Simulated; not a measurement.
A set of 12 reactions (group exchange), with CCSD(T)/CBS values in kJ/mol:

```csv
reaction,ΔE
`CB1CC1` + BH₃ → `BB1CC1` + CH₄,-28.3
`[NH2][Cd][SH]` + `Cc1cccc(O)c1` → `[CH3][Cd][SH]` + `Nc1cccc(O)c1`,18.7
`CC(F)(F)[SeH]` + `CC` → `CC[SeH]` + `CC(F)F`,-11.2
`BC(=O)O` + `O[SiH](O)F` → `B[Si](O)(O)F` + `O=CO`,33.3
`C/C=C/Br` + `C=O` → `C/C=C/C=O` + HBr,-67.2
`CNB(C)O` + SiH₄ → `CB(O)[SiH3]` + CH₃NH₂,133.9
`C=C(Cl)OC` + SiH₄ → `C=C([SiH3])OC` + HCl,-58.2
`C[CH2][Zn][NH2]` + BH₃ → `[BH2][Zn][CH2]C` + NH₃,42.7
`CC[N]([GeH3])[SiH2]Cl` + `N[SiH3]` → `N[SiH2][SiH2]Cl` + `CC[NH][GeH3]`,83.0
`[Cl][AlH][GeH3]` + SiH₄ → `[SiH3][GeH3]` + `[AlH2][Cl]`,14.0
`[CH3][Al]([CH3])[TeH]` + `N#CC(F)(F)F` → `FC(F)(F)[TeH]` + `[CH3][Al]([CH3])[C]#N`,42.1
`[NH2][Cd][SH]` + `N=C(F)Cl` → `[SH][Cd][Cl]` + `N=C(N)F`,-188.4
```

Gas-phase electronic energies from the program, PBE0-D4/def2-TZVP geometries. CCSD(T)/CBS is the MP2 limit (def2-TZVPP, def2-QZVPP) plus CCSD(T) − MP2 in def2-TZVPP, frozen cores. This one scheme is used for every species. Double bonds are as drawn, so ΔE can hold a change between cis and trans. Functionals use def2-TZVPP. B3LYP here is the variant with VWN-RPA as its local correlation; programs differ in this. def2 core potentials past Kr. For Br, Cd, Ge, Se, Te outer-core shells are correlated without core-valence functions, which leaves a few kJ/mol of doubt a bond. Scalar relativity is left out up to krypton. One conformer a species, not always the lowest.

Give the mean, mean absolute and largest difference (level minus CCSD(T)/CBS, kJ/mol) for: PBE-D4, PBE0-D4, B3LYP-D4, ωB97M-V, PBE, r2SCAN, B3LYP, MP2/def2-TZVPP, SCS-MP2/def2-TZVPP, CCSD(T)/def2-TZVPP, SCS-MP2/def2-QZVPP, HF/CBS(def2), MP2/CBS(def2), CCSD/CBS(def2). (Estimate.)

The calculation gave: 
```
             level  mean  mean absolute  largest
            PBE-D4  -4.1            9.7    -21.2
           PBE0-D4  -4.5            7.4    -15.7
          B3LYP-D4  -2.0            4.2     -9.5
           ωB97M-V  -1.0            3.6     -8.5
               PBE  -4.8           10.6    -28.1
            r2SCAN  -2.8            6.6    -16.9
             B3LYP  -3.1            5.7    -14.6
    MP2/def2-TZVPP   4.7            5.3     11.7
SCS-MP2/def2-TZVPP   4.3            4.8      9.6
CCSD(T)/def2-TZVPP   1.2            2.2      6.5
SCS-MP2/def2-QZVPP   3.6            4.2      8.9
      HF/CBS(def2)  -2.7            9.6    -51.7
     MP2/CBS(def2)   3.5            3.8      9.5
    CCSD/CBS(def2)  -0.9            1.7     -8.8
```

The largest T1 diagnostic in the set is 0.019, for `BC(=O)O` (customary mark 0.02).

CCSD(T)/CBS is a level of theory with its own doubt, and the functionals carry their triple-zeta basis error, so these figures describe this set and don't rank the functionals.

Wall times of runs on species here (2 to 16 atoms): PBE-D4/def2-TZVPP single point (44 runs), 0.25 to 8 s each on 2 to 4 threads, plus one NVIDIA H100 GPU for 3 of the runs; B97M-V/def2-TZVPP single point (39 runs), 0.7 to 17 s each on 2 to 4 threads, plus one NVIDIA H100 GPU for 3 of the runs; MP2/def2-QZVPP single point (29 runs), 3.7 to 36 s each on 2 to 4 threads, plus one NVIDIA H100 GPU for 4 of the runs; PBE0-D4/def2-TZVP vibrational analysis (39 runs), 1.5 s to 3.3 min each on 2 to 4 threads, plus one NVIDIA H100 GPU for 4 of the runs. They ran on various AMD EPYC, Arm Neoverse and Intel Xeon processors (where recorded). Some hosts and some GPUs were shared with other jobs. The program was a development build.
